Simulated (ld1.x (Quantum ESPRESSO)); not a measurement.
# cobalt (Co): PAW pseudisation with PBE, scalar-relativistic reference atom.

cobalt, PAW, made with ld1.x (Quantum ESPRESSO) 7.5 (PBE, scalar-relativistic). Core [Ne] 3s2, reference 3p6 3d7 4s1 4p0 (charge +1). Waves: 4s (bound): rcut 2.20, rcutus 2.60 bohr; 4s channel at -0.55 Ry: rcut 2.20, rcutus 2.60 bohr; 3p (bound): rcut 1.30, rcutus 1.55 bohr; 4p (bound, empty): rcut 1.30, rcutus 1.55 bohr; 3d (bound): rcut 0.80, rcutus 0.95 bohr; 3d channel at 0.6 Ry: rcut 0.80, rcutus 0.95 bohr. Local part: all-electron potential smoothed inside 2.05 bohr (lloc = -1). Core correction: Bessel-smoothed model core inside 0.75 bohr. Augmentation charge: PSQ, inside the norm-conserving radii.

Task: Does the generator finish with these settings?

Result: Yes, a potential is produced and its reference levels are reproduced.

Task: Estimate the cutoffs (Ry, on a coarse ladder) from which the occupation-weighted sum of valence levels, in a spherical-Bessel basis at the reference potential, stays within 10 and 1 mRy of its value at 400 Ry.

Result: 120 Ry and 200 Ry.

Task: What does a ghost test show?

Result: No extra level below or beside the all-electron valence levels (s, p, d, f tested).

Task: Is the overlap operator S = 1 + Σ q|β⟩⟨β| positive definite (Bessel basis up to 400 Ry)?

Result: Yes: its lowest eigenvalue is 0.09 (p channel).

Task: Which valence shell sets the plane-wave cutoff?

Result: 3d: its level needs 160 Ry to come within 1 mRy, against 40 Ry for 3p.

Its largest configuration-test error is -2.5 meV (3p6 3d7 4s0 4p0). Test run stopped at test 3 of 7 (negative rho).

Run time: the run behind this took 3.2 s on one thread (processor not recorded).
